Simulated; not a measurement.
Basis-set extrapolation for CH6N2OSSi, SMILES `N[C@@H]1N[Si@@H](O)S1` (PBE0-D4/def2-TZVP geometry, frozen core, the Gaussian-basis code of the program). Multiplicity 1, RHF reference.

```json
{"": "HF", "def2-TZVPP": "-911.802016", "def2-QZVPP": "-911.833308"}
{"": "MP2 correlation", "def2-TZVPP": "-1.117142", "def2-QZVPP": "-1.203289"}
{"": "CCSD(T) correlation", "def2-TZVPP": "-1.204305", "def2-QZVPP": "not run"}
```

Energies in hartree. Use E(X) = E(∞) + A·exp(−7.88·√X) for Hartree–Fock and E(X) = E(∞) + B·X^(−2.97) for correlation, with X = 3 and 4, and add CCSD(T) minus MP2 of the smaller set to the MP2 limit.

Problem. What is the CCSD(T) energy at the basis-set limit?

Solution. HF limit: -911.833308 + (-0.031292) × 0.13774 = -911.83762. MP2 limit: -1.203289 + (-0.086147) × 0.74074 = -1.26710. Higher-order term: -1.204305 − (-1.117142) = -0.08716. Total: -913.19188 hartree, 487.2 kJ/mol below CCSD(T)/def2-TZVPP.

Wall-clock times of runs on this molecule (12 atoms): PBE0-D4/def2-TZVPP single point, 2.7 s; PBE0-D4/def2-TZVP relaxation, 23 s. They ran on one NVIDIA H100 GPU, with 2 threads of AMD EPYC 7R13. The hosts and some GPUs were shared, so the times are rough. The program was a development build.
